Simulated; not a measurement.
Q: All-electron atom: neutral mendelevium in [Rn] 5f13 7s2 (the NIST ground configuration). Method: Dirac Kohn-Sham, PBE, spin-unpolarised, spherical densities, finite nucleus; open shells are shared between the two j in proportion to 2j + 1; Fermi nuclear charge, rms radius 5.89 fm (estimated from 0.836 A^(1/3) + 0.57 fm); computed with a radial shooting solver on a logarithmic mesh with Libxc functionals.

Spin-orbit splittings of the eigenvalues, e(l+1/2) - e(l-1/2), with zeta = 2 splitting/(2l+1) and mean radii in bohr:

shell  occ.  splitting (eV)  zeta (eV)  <r> j=l-1/2  <r> j=l+1/2
2p        6            6158       4106      0.03877      0.05031
3p        6            1453      968.8       0.1188       0.1394
3d       10           277.0      110.8       0.1196       0.1255
4p        6           396.2      264.2       0.2712       0.3103
4d       10               ?          ?       0.3037       0.3148
4f       14           19.54      5.584       0.2970       0.3023
5p        6           103.4      68.96       0.5726       0.6546
5d       10           15.24      6.095       0.7141       0.7421
5f       13           2.139     0.6112        1.069        1.119
6p        6           15.50      10.33        1.376        1.675

Estimate the 4d splitting.

A: 69.94 eV (zeta = 27.98 eV).

Run time: the calculation behind this took 0.2 s of wall time on one thread of Arm Neoverse V2. The host was shared with other jobs.
